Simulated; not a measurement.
Values are calculated unless marked as measured or tabulated.
Problem. Species: Np XXXVII. Configuration: [Kr] 4d10 4f11 (the NIST ground configuration). Level of theory: non-relativistic Kohn-Sham, LDA (Slater exchange, Perdew-Wang correlation), spin-unpolarised, spherical densities, point nucleus; relativity is left out, which matters for an element this heavy (a radial shooting solver on a logarithmic mesh with Libxc functionals). Some entries of the table are withheld. Estimate them.

orbital,occ.,eigenvalue (eV),r(max) (bohr),<1/r> (bohr^-1)
1s,2,-103903.9,0.01080,92.40
2s,2,-19060.41,0.05841,21.93
2p,6,-18493.39,0.04518,21.98
3s,2,(1),0.1576,(2)
3p,6,-5419.134,0.1475,8.635
3d,10,-4900.428,0.1148,8.585
4s,2,-2251.182,0.3387,4.045
4p,6,-2121.958,(3),3.981
4d,10,-1882.019,0.3200,3.856
4f,11,-1554.525,0.2663,3.663

Solution. 
(1) 3s eigenvalue (eV): -5696.637
(2) 3s <1/r> (bohr^-1): 8.667
(3) 4p r(max) (bohr): 0.3345

Cost: the calculation behind this took 0.07 s on one thread (processor not recorded).
